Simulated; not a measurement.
The structure below was handed to an optimiser as a first guess. ReO2Cl3, start shape: square pyramidal, Cl at the apex, trans Cl/O, Cl/O.

```xyz
6

Re    -0.0927    -0.0927    -0.1093
Cl    -0.0927    -0.0927     2.3834
Cl     2.3456    -0.0927    -0.6276
Cl    -0.0927     2.3456    -0.6276
O     -1.9749    -0.0927    -0.5094
O     -0.0927    -1.9749    -0.5094
```
Charge 0, spin multiplicity 1.

Problem. Where does a relaxation with PBE0-D3(BJ)/def2-TZVP with def2 ECPs, restricted take it?

Solution. After 8 energy evaluations the energy has fallen by 3.87 eV and the intended bonds are there, in a shape that is square pyramidal, Cl at the apex. The end point (Cs): first-order saddle, 105i cm⁻¹. The lowest imaginary mode moves mainly O6, O5, Cl4, Cl3, Cl2. The symmetry of the start probably held the run here.
Followed downhill from there, the structure relaxes by a further 0.71 eV and now the bonds are those of the previous point, in a shape that is distorted trigonal bipyramidal, trans Cl/Cl (now against before: Cl–Re 2.29/2.31 against 2.20/2.34 Å; sorted bond angles differing by up to 60°). The end point (C2v): minimum.

Final distances Re1–Cl2 2.290 Å, Re1–Cl3 2.310 Å, Re1–Cl4 2.290 Å, Re1–O5 1.676 Å, Re1–O6 1.676 Å; angles at Re1 82, 82, 95, 95, 95, 95, 110, 125, 125, 164°.

Spin–orbit coupling is left out, which matters for heavy atoms. Bonds are judged by distance (1.2 times the sum of covalent radii, 1.32 for bridging hydrogen, 1.5 where pieces are held stiffly; atoms across a flat four-ring of two O, N, S or halogen bridges, and doubly bridged s-block atoms, are not joined).
